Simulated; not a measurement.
The structure below was handed to an optimiser as a first guess. Iminoborane, multiplicity 3.

```xyz
4

B      0.5847     0.0416    -0.0076
N     -0.6509    -0.0428     0.0032
H      1.7265     0.0210     0.0517
H     -1.6603    -0.0198    -0.0474
```
Charge 0, spin multiplicity 3.

**Question.** Where does a relaxation with B3LYP (VWN5)/def2-TZVP, unrestricted take it?

**Answer.** After 11 energy evaluations the energy has fallen by 2.09 eV and the intended bonds are there. The end point (Cs): first-order saddle, 98i cm⁻¹. The lowest imaginary mode moves mainly H4, H3. The symmetry of the start probably held the run here.
A push along the imaginary mode changes the energy by only 0.000 eV: the bonds are those of the previous point (now against before: nearly the same geometry). The end point (C1, cis-bent and slightly twisted out of plane): minimum.

Final geometry:
```xyz
4

B      0.6825     0.4444    -0.3283
N     -0.6811     0.2750    -0.2013
H      1.3331    -0.4077     0.2386
H     -1.3363    -0.2618     0.3568
```

At this level the state lies 4.08 eV above the end found at multiplicity 1. At the end point <S²> = 2.00. Bonds are judged by distance (1.2 times the sum of covalent radii, 1.32 for bridging hydrogen, 1.5 where pieces are held stiffly; atoms across a flat four-ring of two O, N, S or halogen bridges, and doubly bridged s-block atoms, are not joined).
